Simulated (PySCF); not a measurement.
**BkH2, octet: structure and spectrum**

All numbers come from UPBE0/[Bk Stuttgart RSC 1997 with ECP60, H def2-TZVP], scalar-relativistic core potentials, density fitting, no spin–orbit coupling, PySCF.

The structure is a minimum.

```xyz
3
charge 0 multiplicity 8, angstrom
Bk    0.0000    0.0000   -0.0182
H     0.4088    0.0000    2.2326
H    -0.4088    0.0000    2.2326
```

```json
{
  "Point group": "C2v",
  "Bond lengths": "Bk–H 2.288 Å (×2), H–H 0.818 Å",
  "Bond angles": "Bk–H–H 79.7° (×2), H–Bk–H 20.6°",
  "Entropy at 298.15 K and 1 bar (electronic part: spin only)": "255.0 J/(mol K)",
  "Heat capacity Cp at 298.15 K": "39.2 J/(mol K)",
  "Principal polarisabilities": "42.6, 68.4, 122.5 bohr³",
  "Lowest empty level (β)": "-1.94 eV",
  "Dipole moment": "0.65 D",
  "Rotational constants": "50.04, 1.664, 1.611 cm⁻¹",
  "Highest occupied level (α)": "-3.45 eV",
  "Spin squared ⟨S²⟩": "15.763",
  "Principal quadrupole moments (Buckingham, traceless) about the centre of mass": "-1.72, -0.91, 2.63 D Å",
  "Zero-point energy": "28.3 kJ/mol",
  "Rotational symmetry number": "2",
  "Enthalpy at 298.15 K above 0 K": "10.46 kJ/mol"
}
```

Harmonic modes (masses in u: Bk 247.070, H 1.008):
```csv
symmetry,ω (cm⁻¹),IR (km/mol),μ (u)
a1,572,55.7,1.02
b2,1040,2.3,1.01
a1,3127,2366,1.01
```

In C2v the vibrations span 2a1 + b2. Here b1 is antisymmetric to the molecular plane and b2 lies in it.

Charges (e):
| atom | Mulliken | Löwdin | polar tensor | spin (Mulliken) | Mayer order to Bk1 |
| --- | --- | --- | --- | --- | --- |
| Bk1 | 0.05 | -0.02 | -0.02 | 6.77 | – |
| H2,3 | -0.02 | 0.01 | 0.01 | 0.11 | 0.26 |
Other Mayer orders above 0.3: H–H 0.67.

Mulliken populations on Bk1 (electrons outside its core potential): s 5.53, p 12.03, d 10.86, f 8.52.

Outer orbital energies (eV). α occupied: -9.22, -9.09, -9.06, -8.79, -8.57, -7.82, -4.51, -3.45; empty: -0.88, -0.66, -0.62, -0.44. β occupied: -24.29, -24.15, -23.74, -12.37, -5.31, -4.17; empty: -1.94, -0.47, -0.15, -0.08.

This need not be the most stable arrangement of these atoms. Other spin states or occupations of the open shell can lie lower. The pruned grid is coarse for the open f shell: energies are uncertain by about 2 kJ/mol and soft modes are noisy. At this level a octet minimum of C2v symmetry lies 62 kJ/mol below this structure. Spin–orbit coupling, left out here, can matter for elements this heavy.

The final relaxation and frequency run took about 3 core-minutes on a shared host.
